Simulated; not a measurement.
# Strength of the Ge–Si bond: SiH2(GeH3)2 → GeH3(SiH2) + GeH3

Species: SiH2(GeH3)2, singlet; GeH3(SiH2), doublet; GeH3 `[GeH3]`, doublet. 

Shapes, held fixed at every level: PBE0-D4/def2-TZVP. Programs: an electronic-structure code. The zero-point and thermal change to 298 K, harmonic and unscaled (PBE0-D4/def2-TZVP), is -10.8 kJ/mol.

```json
{"level": "r2SCAN-D4/def2-TZVPP", "kind": "meta-GGA", "ΔH(298 K) (kJ/mol)": "+284.0", "less CCSD(T)/def2-TZVPP": "-15.6", "core time (sum over the molecules)": "22 s"}
{"level": "B3LYP-D4/def2-TZVPP", "kind": "global hybrid", "ΔH(298 K) (kJ/mol)": "+289.4", "less CCSD(T)/def2-TZVPP": "-10.2", "core time (sum over the molecules)": "19 s"}
{"level": "PBE0-D4/def2-TZVPP", "kind": "global hybrid", "ΔH(298 K) (kJ/mol)": "+295.9", "less CCSD(T)/def2-TZVPP": "-3.7", "core time (sum over the molecules)": "14 s"}
{"level": "r2SCAN0-D4/def2-TZVPP", "kind": "global hybrid", "ΔH(298 K) (kJ/mol)": "+283.8", "less CCSD(T)/def2-TZVPP": "-15.8", "core time (sum over the molecules)": "24 s"}
{"level": "B2PLYP/def2-TZVPP", "kind": "double hybrid", "ΔH(298 K) (kJ/mol)": "+289.0", "less CCSD(T)/def2-TZVPP": "-10.6", "core time (sum over the molecules)": "22 s"}
{"level": "MP2/def2-SVP", "kind": "perturbation theory", "ΔH(298 K) (kJ/mol)": "+285.0", "less CCSD(T)/def2-TZVPP": "-14.6", "core time (sum over the molecules)": "–"}
{"level": "CCSD(T)/def2-TZVPP", "kind": "coupled cluster or CI", "ΔH(298 K) (kJ/mol)": "+299.6", "less CCSD(T)/def2-TZVPP": "0.0", "core time (sum over the molecules)": "6.6 min"}
```

The highest level, CCSD(T)/def2-TZVPP, gives ΔH(298 K) = +299.6 kJ/mol; the levels span +283.8 to +299.6. The column of differences is taken from that level and isn't an error. No measured value is set beside it here. Open shells run unrestricted unless RO is named. Relativity is left out for Ge unless named. Correlated rows may include outer-core shells of Ge, which these sets cover unevenly. Core time is wall time times threads, on shared x86 and Arm servers, and rough.

Cost: 24 timed runs behind this (inputs of 4 to 11 atoms) took 0.7 s to 1.9 min of wall time each (median 3.7 s), on 2 to 4 threads of AMD EPYC 7R13 or Intel Xeon Platinum 8488C (where recorded), plus one NVIDIA H100 GPU for one of the runs. Of these: PBE0-D4/def2-TZVPP single point (3 runs), 0.7 to 2.8 s each on 2 to 4 threads; PBE0-D4/def2-TZVP vibrational analysis (3 runs), 6.5 s to 1.8 min each on 2 to 4 threads. This isn't a like-for-like benchmark. Some hosts and some GPUs were shared, so the times are rough. The program was a development build.
